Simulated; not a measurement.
The numbers below are computed, except where a source is named.
Charge is removed step by step from the 3p3/2 level of neutral astatine, starting from [Ne] 3s2 3p(1/2: 2, 3/2: 4) 3d10 4s2 4p6 4d10 4f14 5s2 5p6 5d10 6s2 6p5. Level of theory: Dirac Kohn-Sham, PBE, spin-unpolarised, spherical densities, finite nucleus; open shells fill j = l - 1/2 first; Fermi nuclear charge, rms radius 5.5391 fm (a radial shooting solver on a logarithmic mesh with Libxc functionals).

removed (e)  E - E(0) (eV)  eigenvalue (eV)  E minus straight line (eV)
0                    0.000          -3342.1                       0.000
0.1                 334.56          -3349.2                      -3.227
0.2                 669.84          -3356.3                      -5.745
0.3                 1005.8          -3363.4                      -7.551
0.4                 1342.5          -3370.6                      -8.641
0.5                 1679.9          -3377.8                      -9.013
0.6                 2018.1          -3385.0                      -8.664
0.7                 2357.0          -3392.3                      -7.591
0.8                 2696.5          -3399.6                      -5.791
0.9                 3036.9          -3406.9                      -3.262
1                   3377.9          -3414.2                       0.000

Removing the whole electron costs 3377.9 eV by Delta-SCF, against 3342.1 eV from minus the eigenvalue at the starting occupation. Slater's transition state (half an electron removed) gives 3377.8 eV. Integrating minus the eigenvalue over the occupation (Janak's theorem) gives 3377.9 eV. The mean slope of the eigenvalue, de/dn, is 72.1 eV per electron.

Run times: 11 timed runs behind this needed 0.15 to 0.16 s of wall time each (median 0.16 s), on one thread (processor not recorded).
